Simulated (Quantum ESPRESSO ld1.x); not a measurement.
Results of a calculation; reference values are marked as such.
Orbital eigenvalues (eV) of the neptunium ion Np+, [Rn] 5f4 6d1 7s1, at several levels of relativity; Dirac values are averaged over j with weights 2j + 1. Spin-unpolarised spherical Kohn-Sham, PBE, point nucleus, ld1.x of Quantum ESPRESSO 7.5. A level marked "c x" has the speed of light scaled by that factor and shares open shells by 2j + 1; other Dirac levels either fill j = l - 1/2 first or share by 2j + 1.

shell	non-rel.	scalar-rel.	Dirac, c x 10	Dirac, c x 100	change of magnitude, last against first (%)
4s	-1149.9	-1462.3	-1152.2	-1149.9	0.00
4p	-1019.6	-1112.6	-1020.5	-1019.6	0.00
4d	-776.55	-767.14	-776.47	-776.55	0.00
4f	-439.59	-402.97	-439.24	-439.59	0.00
5s	-255.71	-332.15	-256.25	-255.71	0.00
5p	-205.01	-223.52	-205.18	-205.01	0.00
5d	-116.32	-110.81	-116.27	-116.32	0.00
6s	-42.531	-56.135	-42.620	-42.532	0.00
6p	-28.432	-30.166	-28.448	-28.432	0.00
5f	-16.756	-10.417	-16.690	-16.756	0.00
6d	-9.0529	-7.8954	-9.0405	-9.0527	0.00
7s	-7.9333	-9.4453	-7.9430	-7.9334	0.00

Timing: 4 timed runs behind this took 1.4 to 1.9 s of wall time each, on one thread (processor not recorded).
